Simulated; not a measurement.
Geometry optimisation, RKS PBE-D4/def2-SVP.

input.yaml

```yaml
crystal:
  periodic: [false, false, false]
  atoms:
    - { symbol: "N", position_ang: [-0.8332, 1.4154, 0.3324] }
    - { symbol: C, position_ang: [0.1063, 0.6996, 0.6174] }
    - { symbol: Al, position_ang: [0.4102, -0.9926, -0.3546] }
    - { symbol: F, position_ang: [-0.5853, -1.4984, -1.6722] }
    - { symbol: H, position_ang: [-1.5395, 1.2041, -0.4484] }
    - { symbol: H, position_ang: [-0.57088, 2.09871, 1.07124] }
    - { symbol: H, position_ang: [1.7163, -1.9048, 0.0666] }
basis:
  gaussian: { orbitals: def2-SVP }
hamiltonian:
  xc: pbe
  dispersion: d4
relax:
  f_tol: 0.02
  max_steps: 50
```

Run as:

```bash
$ dft run input.yaml --threads 1 --pin off --max-ram 2048MiB --backend cpu --events-out ev --progress --plain --runs-dir out
```

Q: Where does it end, and by what steps?

A: It converged. After 21 steps the energy has fallen by 1.848 eV; H5 moved furthest, 1.40 Å.

```csv
step,energy less start (eV),largest force component (eV/Å),accepted
0,0.0000,6.310,yes
1,-0.9130,1.865,yes
2,-1.3602,1.758,yes
3,-1.4464,1.083,yes
4,-1.5222,0.664,yes
5,-1.5690,1.421,yes
6,-1.6692,0.865,yes
7,-1.7355,0.335,yes
8,-1.7738,0.694,yes
9,-1.7952,0.427,yes
10,-1.8159,0.236,yes
11,-1.8314,0.324,yes
12,-1.8391,0.185,yes
13,-1.8395,0.172,yes
14,-1.8289,0.237,no
15,-1.8411,0.640,yes
16,-1.8444,0.224,yes
17,-1.8431,0.086,no
18,-1.8459,0.085,yes
19,-1.8466,0.070,yes
20,-1.8473,0.039,yes
21,-1.8478,0.006,yes
```

```xyz
7
Properties=species:S:1:pos:R:3
N -0.885 1.455 0.509
C -0.306 0.414 0.046
Al 0.505 -1.132 -0.569
F 0.344 -1.515 -2.205
H -1.857 1.467 0.888
H -0.446 2.401 0.548
H 1.348 -2.068 0.395
```

Whether the end is a true minimum wasn't checked by a vibrational analysis.

The run took 53 s on 1 thread of Arm Neoverse V2, on a shared host, peak memory 0.17 GiB.
